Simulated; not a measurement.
Input (HF/def2-TZVP):

Input:
```yaml
crystal:
  periodic: [false, false, false]
  atoms:
    - {symbol: Te, position_ang: [-0.00000000, -0.00000000, -0.57649326]}
    - {symbol: Cl, position_ang: [0.00000000, 0.00000000, 1.76339116]}
basis:
  gaussian:
    orbitals: def2-TZVP
hamiltonian:
  xc: {name: HF}
magnetization: {spin_polarized: true, initial_magnetization: 1}
relax: {f_tol: 0.003, max_steps: 100}
```

Output:

```
Functional definition: HF
integrals: 0.03 GiB planned
762 factors; integrals over basis functions are off by at most 2.9e-4 eV
mean field: 0.26 GiB planned
mean field evaluation 1: about -19769.2155 eV, gradient 8.4e0 eV
mean field evaluation 2: about -19769.2158 eV, gradient 8.4e0 eV
mean field evaluation 4: about -19769.7905 eV, gradient 1.5e0 eV
mean field evaluation 8: about -19769.8252 eV, gradient 3.9e-3 eV
mean field evaluation 16: about -19769.5988 eV, gradient 1.4e0 eV
mean field evaluation 32: about -19769.8008 eV, gradient 1.3e0 eV
mean field -19769.82523017 eV, -726.5276767401 hartree, gradient 1.8e-5 eV, S^2 0.762679; 0 other end points of the search recorded, 0 dependent functions left out
the calculation of the forces begins
reference -19769.82523017 eV, -726.5276767401 hartree; 21, 20 occupied and 66, 67 virtual orbitals, 762 factors
relax step   1: F+E_penalty+E_count = -19769.82523017 eV  Δ(F+E_penalty+E_count) = +0.000e0 eV  max|allowed force component| = 2.917e-1 eV/Å  Δτ_max = 0.0000 Å  (75 SCF iters, accepted)
these checks for a lower state are left out or cut short: starts, cluster_reference, orbital_swaps, neighbouring_geometries, increment
integrals: 0.03 GiB planned
762 factors; integrals over basis functions are off by at most 3.0e-4 eV
mean field: 0.26 GiB planned
mean field -19769.82767001 eV, -726.5277664023 hartree, gradient 5.0e-5 eV, S^2 0.762690; 0 other end points of the search recorded, 0 dependent functions left out
the calculation of the forces begins
reference -19769.82767001 eV, -726.5277664023 hartree; 21, 20 occupied and 66, 67 virtual orbitals, 762 factors
relax step   2: F+E_penalty+E_count = -19769.82767001 eV  Δ(F+E_penalty+E_count) = -2.440e-3 eV  max|allowed force component| = 1.058e-1 eV/Å  Δτ_max = 0.0126 Å  (36 SCF iters, accepted)
these checks for a lower state are left out or cut short: starts, cluster_reference, orbital_swaps, neighbouring_geometries, increment
integrals: 0.03 GiB planned
762 factors; integrals over basis functions are off by at most 3.0e-4 eV
mean field: 0.26 GiB planned
mean field -19769.82801061 eV, -726.5277789190 hartree, gradient 5.1e-5 eV, S^2 0.762684; 0 other end points of the search recorded, 0 dependent functions left out
the calculation of the forces begins
reference -19769.82801061 eV, -726.5277789190 hartree; 21, 20 occupied and 66, 67 virtual orbitals, 762 factors
relax step   3: F+E_penalty+E_count = -19769.82801061 eV  Δ(F+E_penalty+E_count) = -3.406e-4 eV  max|allowed force component| = 3.809e-4 eV/Å  Δτ_max = 0.0032 Å  (35 SCF iters, accepted)
integrals: 0.03 GiB planned
762 factors; integrals over basis functions are off by at most 3.0e-4 eV
mean field: 0.26 GiB planned
mean field evaluation 64: about -19769.8280 eV, gradient 3.6e-3 eV
mean field evaluation 96: about -19769.8280 eV, gradient 5.1e-5 eV
mean field -19769.82801061 eV, -726.5277789190 hartree, gradient 5.1e-5 eV, S^2 0.762684; 1 other end points of the search recorded, 0 dependent functions left out
the calculation of the forces begins
reference -19769.82801061 eV, -726.5277789190 hartree; 21, 20 occupied and 66, 67 virtual orbitals, 762 factors
Total energy: -19769.82801061 eV, -726.5277789190 hartree
Atom 0 at     0.000000    -0.000000    -0.567077 Å, force     0.000000    -0.000000    -0.000381 eV/Å
Atom 1 at    -0.000000     0.000000     1.753975 Å, force    -0.000000     0.000000     0.000381 eV/Å
Dipole moment:    -0.000000     0.000000    -0.395900 e Å
```
